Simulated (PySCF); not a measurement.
Compound: Mo(C5H4Me)2(CN)2, C₁₄H₁₄MoN₂ (singlet state).
Bonds: Mo1–C2, Mo1–C4, Mo1–C5, Mo1–C6, Mo1–C7, Mo1–C15, Mo1–C17, Mo1–C18, Mo1–C19, Mo1–C20, Mo1–C28, Mo1–C30, C2–C3, C2–C4, C2–C7, C4–C5, C5–C6, C6–C7, C15–C16, C15–C17, C15–C20, C17–C18, C18–C19, C19–C20, C28–N29, C30–N31. Hydrogens: H8, H9, H10 on C3; H11 on C4; H12 on C5; H13 on C6; H14 on C7; H21, H22, H23 on C16; H24 on C17; H25 on C18; H26 on C19; H27 on C20.

Definitions: NICS(0) = −σiso at the ring centroid; NICS(1) = −σiso and NICS(1)zz = −σzz at ±1 Å along the ring normal z. Level: GIAO B3LYP/pcSseg-1 (def2-TZVP on Mo) (PySCF, non-relativistic apart from core potentials, gas phase) on the PBE0-D3(BJ)/def2-SVP geometry, one conformer. Atoms past krypton carry core potentials. Spin–orbit coupling is left out although an atom past zinc is present.

Ring bond lengths (Å): C2–C4 1.438, C4–C5 1.409, C5–C6 1.428, C6–C7 1.408, C7–C2 1.439; C15–C17 1.433, C17–C18 1.433, C18–C19 1.412, C19–C20 1.416, C20–C15 1.437.

Problem. Give the NICS values of each ring in ppm.

Solution. 
```json
{"ring": "C2–C4–C5–C6–C7", "type": "5-membered carbocycle", "NICS(0)": "-24.4", "NICS(1), two faces": "-11.7 / -40.1", "NICS(1)zz, two faces": "-26.3 / -11.6", "rms pucker (Å)": "0.01", "centre to ring atoms, mean (Å)": "1.21"}
{"ring": "C15–C17–C18–C19–C20", "type": "5-membered carbocycle", "NICS(0)": "-25.3", "NICS(1), two faces": "-11.9 / -43.2", "NICS(1)zz, two faces": "-26.2 / -15.0", "rms pucker (Å)": "0.01", "centre to ring atoms, mean (Å)": "1.21"}
```

Problem. What can be read from them?

Solution. 
- C2–C4–C5–C6–C7: mean NICS(1)zz -19.0 ppm, shielded. C2, C4, C5, C6, C7 have four or more neighbours, and the NICS criterion for π rings isn't applied. The two faces differ by 14.7 ppm, so no symmetry operation interchanges them.
- C15–C17–C18–C19–C20: mean NICS(1)zz -20.6 ppm, shielded. C15, C17, C18, C19, C20 have four or more neighbours, and the NICS criterion for π rings isn't applied. The two faces differ by 11.2 ppm, so no symmetry operation interchanges them.

Problem. What is the mean of the two in-plane components of NICS at the second NICS(1) probe listed for ring C15–C17–C18–C19–C20, 1 Å off the ring?

Solution. The isotropic value is a third of the trace: (3 × -43.2 − (-15.0))/2 = -57.3 ppm.

Problem. How do the values depend on the level or the medium?

Solution. 
```
                                level  NICS(0), C2–C4–C5–C6–C7  mean NICS(1)zz, C2–C4–C5–C6–C7  NICS(0), C15–C17–C18–C19–C20  mean NICS(1)zz, C15–C17–C18–C19–C20
B3LYP/pcSseg-1 (def2-TZVP on Mo), gas                    -24.4                           -19.0                         -25.3                                -20.6
 PBE0/pcSseg-1 (def2-TZVP on Mo), gas                    -24.9                           -21.2                         -25.8                                -22.9
```

The geometry is the same throughout.

Hardware: 2 threads, AMD EPYC 7R43 (x86_64), shared host with 256 logical CPUs at a one-minute load of 59. Cost: 1.9 min wall, 4.5 min CPU, 3.4 GiB resident at most. This is the whole shielding run at B3LYP/pcSseg-1 (def2-TZVP on Mo), SCF included.
